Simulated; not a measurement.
A set of 12 reactions (substitution), with CCSD(T)/CBS values in kJ/mol:

```
                                                             reaction     ΔE
      `CCC(Cl)Cl` + `CO[Si](N)(F)Cl` → `CN[Si](F)(Cl)OC` + `CC(Cl)Cl`   43.0
                   `CC1COC1` + `OC(O)[SeH]` → `C[Se]C(O)O` + `C1COC1`   -4.5
`C[CH](F)[InH2]` + `[NH2][Ge][OH]` → `C[O][Ge][NH2]` + `F[CH2][InH2]`   61.4
                `O[SiH2]CC[SiH3]` + `NCF` → `FCNC[SiH3]` + `C[SiH2]O`   23.4
                      `[SiH3]CC[AsH2]` + H–F → `FCC[SiH3]` + `[AsH3]`   53.3
                        `OCB(F)S` + `N[SiH2]S` → `OCN[SiH2]S` + `FBS`   30.5
                                    `N=CC(F)F` + H₂S → `N=CS` + `FCF`    6.9
                            `FC(F)=C(F)Cl` + HI → `FC(F)=C(F)I` + HCl  -17.5
                          `OC(S)O[SiH3]` + NH₃ → `NC(S)O[SiH3]` + H₂O  -12.8
                        `CBC(O)F` + `[SiH3]S` → `OC(F)S[SiH3]` + `BC`   30.1
     `CSBO` + `C[NH][GeH]([OH])[Cl]` → `C[NH][GeH]([Cl])[O]C` + `OBS`   44.8
   `C[O][SnH]([CH3])[SeH]` + `CNC=O` → `CN(C)C=O` + `C[O][SnH2][SeH]`   60.0
```

Gas-phase electronic energies from the program, PBE0-D4/def2-TZVP geometries. CCSD(T)/CBS adds triple-zeta CCSD(T) − MP2 to the extrapolated MP2 energy (def2 sets, frozen cores). This one scheme is used for every species. Functionals use def2-TZVPP. B3LYP here is the variant with VWN-RPA as its local correlation; programs differ in this. def2 core potentials past Kr. For As, Ge, I, In, Se, Sn outer-core shells are correlated without core-valence functions, which leaves a few kJ/mol of doubt a bond. Scalar relativity is left out up to krypton. Each species was taken in one conformer, which may not be the lowest.

Q: Give the mean, mean absolute and largest difference (level minus CCSD(T)/CBS, kJ/mol) for: PBE-D4, r2SCAN-D4, B3LYP-D4, ωB97X-V, ωB97M-V, PBE, PBE0, B3LYP, MP2/def2-TZVPP, SCS-MP2/def2-TZVPP, MP2/def2-QZVPP, SCS-MP2/def2-QZVPP, HF/CBS(def2), CCSD/CBS(def2). (Estimate.)

A: the program gave:
```json
{"level": "PBE-D4", "mean": "-2.7", "mean absolute": "5.4", "largest": "-13.3"}
{"level": "r2SCAN-D4", "mean": "-1.9", "mean absolute": "5.7", "largest": "-17.4"}
{"level": "B3LYP-D4", "mean": "-3.7", "mean absolute": "5.6", "largest": "-16.9"}
{"level": "ωB97X-V", "mean": "-3.0", "mean absolute": "5.3", "largest": "-20.2"}
{"level": "ωB97M-V", "mean": "-1.3", "mean absolute": "3.7", "largest": "-15.9"}
{"level": "PBE", "mean": "-2.8", "mean absolute": "6.4", "largest": "-18.6"}
{"level": "PBE0", "mean": "-1.7", "mean absolute": "5.5", "largest": "-15.7"}
{"level": "B3LYP", "mean": "-3.8", "mean absolute": "8.0", "largest": "-27.9"}
{"level": "MP2/def2-TZVPP", "mean": "0.1", "mean absolute": "2.7", "largest": "10.8"}
{"level": "SCS-MP2/def2-TZVPP", "mean": "-2.0", "mean absolute": "2.4", "largest": "-4.4"}
{"level": "MP2/def2-QZVPP", "mean": "0.7", "mean absolute": "3.8", "largest": "13.3"}
{"level": "SCS-MP2/def2-QZVPP", "mean": "-1.2", "mean absolute": "1.5", "largest": "-3.7"}
{"level": "HF/CBS(def2)", "mean": "-4.5", "mean absolute": "10.3", "largest": "-36.1"}
{"level": "CCSD/CBS(def2)", "mean": "0.2", "mean absolute": "1.4", "largest": "-3.8"}
```

The largest T1 diagnostic in the set is 0.015, for `CNC=O` (customary mark 0.02).

CCSD(T)/CBS is a level of theory with its own doubt, and the functionals carry their triple-zeta basis error, so these figures describe this set and don't rank the functionals.

Wall times of runs on species here (2 to 15 atoms): PBE-D4/def2-TZVPP single point (48 runs), 0.2 to 14 s each on 2 to 4 threads, plus one NVIDIA H100 GPU for 4 of the runs; B3LYP-D4/def2-TZVPP single point (48 runs), 0.25 to 13 s each on 2 to 4 threads, plus one NVIDIA H100 GPU for 4 of the runs; B97M-V/def2-TZVPP single point (38 runs), 0.45 to 19 s each on 2 to 4 threads, plus one NVIDIA H100 GPU for one of the runs; wB97M-V/def2-TZVPP single point (48 runs), 0.55 to 27 s each on 2 to 4 threads, plus one NVIDIA H100 GPU for 4 of the runs; PBE0-D4/def2-TZVP relaxation (48 runs), 0.6 to 98 s each on 2 to 4 threads, plus one NVIDIA H100 GPU for 5 of the runs; PBE0-D4/def2-TZVP vibrational analysis (37 runs), 0.8 s to 7.6 min each on 2 to 4 threads, plus one NVIDIA H100 GPU for one of the runs. They ran on various AMD EPYC, Arm Neoverse and Intel Xeon processors (where recorded). Some hosts and some GPUs were shared, and the program was a development build.
